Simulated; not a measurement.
# Abstraction of Br: CHBr2Cl + CH2Br → CHBrCl + CH2Br2

Species: CHBr2Cl (chlorodibromomethane) `ClC(Br)Br`, singlet; CH2Br `[CH2]Br`, doublet; CHBrCl `Cl[CH]Br`, doublet; CH2Br2 (dibromomethane) `BrCBr`, singlet. A radical takes Br: the energy is the difference in strength between two C–Br bonds in different surroundings.

Shapes, held fixed at every level: PBE0-D4/def2-TZVP. Programs: an electronic-structure code. The zero-point and thermal change to 298 K, harmonic and unscaled (PBE0-D4/def2-TZVP), is +4.3 kJ/mol.

(1) Estimate ΔH(298 K) of this reaction.

Results:

(1) The highest level, CCSD(T)/def2-TZVPP, gives ΔH(298 K) = -23.1 kJ/mol; the levels span -30.0 to -23.1. The column of differences is taken from that level and isn't an error. No measured value is set beside it here. Open shells run unrestricted. Relativity is left out for Br. Outer-core shells of Br are correlated in most correlated rows, in sets that cover them unevenly. Core time is wall time times threads, on shared x86 and Arm servers, and rough.

```json
{"level": "HF/def2-SVP", "kind": "Hartree–Fock", "ΔH(298 K) (kJ/mol)": "-28.2", "less CCSD(T)/def2-TZVPP": "-5.1", "core time (sum over the molecules)": "–"}
{"level": "SPW92/def2-TZVPP", "kind": "LDA", "ΔH(298 K) (kJ/mol)": "-30.0", "less CCSD(T)/def2-TZVPP": "-6.9", "core time (sum over the molecules)": "11 s"}
{"level": "r2SCAN0-D4/def2-TZVPP", "kind": "global hybrid", "ΔH(298 K) (kJ/mol)": "-26.8", "less CCSD(T)/def2-TZVPP": "-3.7", "core time (sum over the molecules)": "54 s"}
{"level": "wB97M-V/def2-TZVPP", "kind": "range-separated hybrid", "ΔH(298 K) (kJ/mol)": "-24.3", "less CCSD(T)/def2-TZVPP": "-1.2", "core time (sum over the molecules)": "1.7 min"}
{"level": "wB97X-V/def2-TZVPP", "kind": "range-separated hybrid", "ΔH(298 K) (kJ/mol)": "-27.4", "less CCSD(T)/def2-TZVPP": "-4.3", "core time (sum over the molecules)": "74 s"}
{"level": "CCSD(T)/def2-SVP", "kind": "coupled cluster or CI", "ΔH(298 K) (kJ/mol)": "-23.3", "less CCSD(T)/def2-TZVPP": "-0.2", "core time (sum over the molecules)": "31 s"}
{"level": "CCSD/def2-TZVPP", "kind": "coupled cluster or CI", "ΔH(298 K) (kJ/mol)": "-24.5", "less CCSD(T)/def2-TZVPP": "-1.4", "core time (sum over the molecules)": "–"}
{"level": "CCSD(T)/def2-TZVPP", "kind": "coupled cluster or CI", "ΔH(298 K) (kJ/mol)": "-23.1", "less CCSD(T)/def2-TZVPP": "0.0", "core time (sum over the molecules)": "5.7 min"}
```

Time and hardware: 28 timed runs behind this (inputs of 4 to 5 atoms) needed 0.65 to 87 s of wall time each (median 6 s), on 2 to 4 threads of Arm Neoverse V1 (where recorded). For example: CCSD(T)/def2-SVP single point (4 runs), 1.6 to 5 s each; r2SCAN0-D4/def2-TZVPP single point (4 runs), 3.1 to 7 s each; wB97X-V/def2-TZVPP single point (4 runs), 4.1 to 9.5 s each; wB97M-V/def2-TZVPP single point (4 runs), 6 to 14 s each; CCSD(T)/def2-TZVPP single point (4 runs), 11 to 87 s each; PBE0-D4/def2-TZVP vibrational analysis (4 runs), 26 to 70 s each. The times give a sense of scale, and aren't a controlled comparison. Some hosts were shared with other jobs. The program was a development build.
